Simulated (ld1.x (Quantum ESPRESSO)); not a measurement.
# Ti: ultrasoft pseudisation with PBEsol, scalar-relativistic reference atom.

```json
{
  "Element": "titanium (Ti)",
  "Generator": "ld1.x (Quantum ESPRESSO) 7.5",
  "Type": "ultrasoft",
  "Functional": "PBEsol",
  "Relativity": "scalar-relativistic",
  "Frozen core": "[Ne]",
  "Valence charge": "12",
  "Reference configuration": "3s2 3p6 3d2 4s2 4p0",
  "Partial waves": "3s (bound): rcut 1.35, rcutus 1.55 bohr; 4s (bound): rcut 1.35, rcutus 1.55 bohr; 3p (bound): rcut 1.50, rcutus 1.85 bohr; 4p (bound, empty): rcut 1.50, rcutus 1.85 bohr; 3d (bound): rcut 1.80, rcutus 2.40 bohr; 3d channel at 0.05 Ry: rcut 1.80, rcutus 2.40 bohr",
  "Local potential": "all-electron potential smoothed inside 1.20 bohr (lloc = -1)",
  "Core correction": "Bessel-smoothed model core, default radius (core density twice the valence density)",
  "Augmentation charge": "PSQ, inside the norm-conserving radii"
}
```

Calculated quality:

```json
{
 "Largest excitation error": "+154 meV (all-electron minus pseudo) for 3s1 3p6 3d2 4s2 4p0, out of 7 test configurations",
 "Lowest eigenvalue of the overlap operator": "-0.82 (p channel); it is negative, so in a basis up to 400 Ry S is not positive definite and the file is unfit for use",
 "Density cutoff estimated by the generator": "197 Ry"
}
```

The ghost test of this file was not conclusive. Its overlap operator is not positive definite in a basis up to 400 Ry (lowest eigenvalue p -0.82), so the file is unfit for use: the generalised eigenproblem breaks down once the basis is large enough, and its test numbers describe a broken file.

Generation and tests took about 2.5 s on one core of a shared server CPU.
